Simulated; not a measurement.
Reactions of BH8NSi2, SMILES `BN[SiH2][SiH3]`.

Isolated molecules relaxed with PBE0-D4/def2-TZVP; ΔE leaves out vibrations. CCSD(T)/CBS adds triple-zeta CCSD(T) − MP2 to the extrapolated MP2 energy (def2 sets, frozen cores). This one scheme is used for every species. Functionals use def2-TZVPP. def2 core potentials past Kr. For Br, Ge, Sn outer-core shells are correlated without core-valence functions, which leaves a few kJ/mol of doubt a bond. Scalar relativity is left out up to krypton. Each species was taken in one conformer, which may not be the lowest.

```
                                                              reaction  MP2/CBS(def2) (kJ/mol)  B2PLYP (kJ/mol)  ωB97M-V (kJ/mol)  r2SCAN-D4 (kJ/mol)
                          `BN[SiH2][SiH3]` + HCl → `BN[SiH2]Cl` + SiH₄                    -122             -116              -117                -109
`BN[SiH2][SiH3]` + `O[CH2][SnH3]` → `O[CH]([SiH3])[SnH3]` + `BN[SiH3]`                      -6                5                 0                  10
         `BN[SiH2][SiH3]` + `BS[SiH3]` → `BS[SiH2][SiH2][SiH3]` + `BN`                      23               27                21                  12
     `BN[SiH2][SiH3]` + `B1N[SiH2]1` → `BN1B[SiH2]1` + `N[SiH2][SiH3]`                      50               52                53                  54
   `BN[SiH2][SiH3]` + `N[SiH](F)Br` → `F[SiH](Br)N[SiH3]` + `BN[SiH3]`                     -65              -59               -59                 -49
    `BN[SiH2][SiH3]` + `[NH2][AlH2]` → `[AlH2][NH][SiH2][SiH3]` + `BN`                     -15              -15               -16                 -16
                   `BN[SiH2][SiH3]` + `OBO` → `OBO[SiH2][SiH3]` + `BN`                     -46              -50               -49                 -49
       `BN[SiH2][SiH3]` + `CN[SiH3]` → `BN(C)[SiH3]` + `N[SiH2][SiH3]`                     -10               -5                -7                  -7
                 `BN[SiH2][SiH3]` + `C#CS` → `BSC#C` + `N[SiH2][SiH3]`                      60               86                79                  61
      `BN[SiH2][SiH3]` + `[SH][GeH3]` → `[SiH3][SiH2][S][GeH3]` + `BN`                     -37              -27               -31                 -35
```

Problem. Give the CCSD(T)/CBS values in the same order. (An estimate is asked.)

Solution. The program gave: -111, 2, 19, 52, -58, -15, -47, -8, 79, -32 kJ/mol.

Largest T1 diagnostic: 0.015, for `BS[SiH2][SiH2][SiH3]`.

Wall times of runs on species here (2 to 14 atoms): PBE0-D4/def2-TZVPP single point (25 runs), 0.2 to 7.5 s each on 2 to 4 threads; r2SCAN-D4/def2-TZVPP single point (25 runs), 0.6 to 12 s each on 2 to 4 threads; B97M-V/def2-TZVPP single point (20 runs), 0.7 to 18 s each on 2 to 4 threads; CCSD(T)/def2-TZVPP single point (25 runs), 0.25 s to 11 min each on 2 to 4 threads, plus one NVIDIA H100 GPU for 2 of the runs; PBE0-D4/def2-TZVP relaxation (25 runs), 0.65 to 77 s each on 2 to 4 threads; PBE0-D4/def2-TZVP vibrational analysis (19 runs), 1.5 s to 5.1 min each on 2 to 4 threads. They ran on various AMD EPYC, Arm Neoverse and Intel Xeon processors (where recorded). Some hosts and some GPUs were shared, so the times are rough. The program was a development build.
